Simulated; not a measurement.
All-electron atom: Ar V in [Ne] 3s2 3p2.

Method: Dirac Kohn-Sham, PBE, spin-unpolarised, spherical densities, finite nucleus; open shells fill j = l - 1/2 first; Fermi nuclear charge, rms radius 3.4274 fm; computed with a radial shooting solver on a logarithmic mesh with Libxc functionals.

Energy parts (eV):
total: -14256.550
kinetic: 14347.453
electron-nucleus: -33110.220
Hartree: 5291.726
exchange-correlation: -785.508

Orbitals (lengths in bohr, moments of r in powers of bohr):
orbital  occ.  eigenvalue (eV)     <r^2>  small-component weight
1s1/2       2        -3190.789  0.009885                4.12e-03
2s1/2       2        -364.8799    0.2020                6.65e-04
2p1/2       2        -299.6098    0.1730                6.44e-04
2p3/2       4        -297.3556    0.1751                6.39e-04
3s1/2       2         -81.5769     1.796                1.41e-04
3p1/2       2         -65.6445     2.055                1.23e-04
3p3/2       0         -65.3687     2.070                1.23e-04

The highest occupied level is 3p1/2 at -65.644 eV. For comparison, the ionisation energy in NIST's Atomic Spectra Database is 74.8 eV (semi-empirical). In exact Kohn-Sham theory the highest level is minus the ionisation energy, but local and semilocal functionals leave it too shallow, through self-interaction and a potential that decays too fast; potentials with the right tail come closer.

Beside tabulated values, note that spin-unpolarised runs miss the spin-polarisation part of the exchange energy of open shells.

Run time: the run behind this needed 0.06 s of wall time on one thread (processor not recorded).
